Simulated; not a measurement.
`C=[CH][GeH]([OH])[SH]` and `[OH][GeH2][SH]` differ in one atom or group.

PBE0-D4/def2-TZVP geometries, multiplicity 1. Each molecule was computed in one conformer, which needn't be the lowest.

Scalar relativity is left out up to krypton.

```
                                                                                  property  `C=[CH][GeH]([OH])[SH]`
ideal-gas entropy at 298 K and 1 bar (rigid rotor, harmonic PBE0-D4/def2-TZVP) / J/(mol·K)                      373
                                                      HOMO–LUMO gap (PBE0/def2-TZVPP) / eV                     6.78
                                                     HOMO–LUMO gap (B3LYP/def2-TZVPP) / eV                     6.30
                                                       HOMO energy (B3LYP/def2-TZVPP) / eV                    -7.20
                                                     HOMO energy (ωB97M-V/def2-TZVPP) / eV                    -9.66
                                                       LUMO energy (B3LYP/def2-TZVPP) / eV                    -0.90
```

Task: Give the same properties after the change, and the shifts. (An estimate is asked.)

Result: the program gave:
| property | `[OH][GeH2][SH]` | shift |
| --- | --- | --- |
| ideal-gas entropy at 298 K and 1 bar (rigid rotor, harmonic PBE0-D4/def2-TZVP) / J/(mol·K) | 314 | -59 |
| HOMO–LUMO gap (PBE0/def2-TZVPP) / eV | 7.79 | 1.01 |
| HOMO–LUMO gap (B3LYP/def2-TZVPP) / eV | 7.21 | 0.91 |
| HOMO energy (B3LYP/def2-TZVPP) / eV | -7.35 | -0.15 |
| HOMO energy (ωB97M-V/def2-TZVPP) / eV | -9.82 | -0.16 |
| LUMO energy (B3LYP/def2-TZVPP) / eV | -0.14 | 0.76 |

With PBE0 the HOMO falls by 0.15 eV and the LUMO rises by 0.86 eV, so the gap widens by about 1.01 eV. PBE moves the HOMO by -0.14 eV and ωB97M-V by -0.16 eV. The zero-point energy changes by -91.2 kJ/mol with -12 modes.

Positive LUMOs are unbound, so they and the gaps depend on the basis.

B3LYP here is the variant with VWN-RPA as its local correlation; programs differ in this.

Wall times of runs on species here (7 to 11 atoms): PBE0-D4/def2-TZVPP single point (2 runs), 1.6 to 4 s each; B97M-V/def2-TZVPP single point (2 runs), 3.4 to 11 s each; wB97M-V/def2-TZVPP single point (2 runs), 4.9 to 13 s each; PBE0-D4/def2-TZVP relaxation (2 runs), 20 to 24 s each; PBE0-D4/def2-TZVP vibrational analysis (2 runs), 85 to 89 s each. They ran on 2 to 4 threads of AMD EPYC 9R45 or Arm Neoverse V1. The hosts were shared, so the times are rough. The program was a development build.
